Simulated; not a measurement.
Program: an electronic-structure code.

Input:

```yaml
crystal:
  periodic: [false, false, false]
  atoms:
    - { symbol: Al, position_ang: [0.037896, -0.050499, -0.079716] }
    - { symbol: F, position_ang: [0.033376, -0.507107, 1.541058] }
    - { symbol: "N", position_ang: [1.627602, -0.012659, -0.84904] }
    - { symbol: H, position_ang: [2.491882, -0.261153, -0.402847] }
    - { symbol: H, position_ang: [1.771483, 0.283334, -1.806685] }
    - { symbol: Cl, position_ang: [-1.834093, 0.517401, -1.025158] }
basis:
  gaussian: { orbitals: "6-31G" }
hamiltonian:
  xc: hf
md:
  timestep: 4.0
  n_steps: 25
  ensemble: NVE
  temperature: 2000.0
  initial_velocities: maxwell_boltzmann
  seed: 331859
```

Command:

```bash
$ dft run input.yaml --threads 1 --pin off --max-ram 2048MiB --backend cpu --events-out ev --progress --plain --runs-dir out
```

Problem. What happens when this is run?

Solution. The input was rejected before any iteration.

```
Error: YAML parse error: error: line 17 column 13: unknown variant `NVE`, expected one of nve, nve_milne, nvt_langevin, nvt_nose_hoover, npt_langevin
  --> <input>:17:13
   |
15 |   timestep: 4.0
16 |   n_steps: 25
17 |   ensemble: NVE
   |             ^ unknown variant `NVE`, expected one of nve, nve_milne, nvt_langevin, nvt_nose_hoover, npt_langevin
18 |   temperature: 2000.0
19 |   initial_velocities: maxwell_boltzmann
```

Time and hardware: the run behind this (6 atoms in its input) lasted 0.03 s of wall time on one thread of Arm Neoverse V2. The host was shared, and the program was a development build.
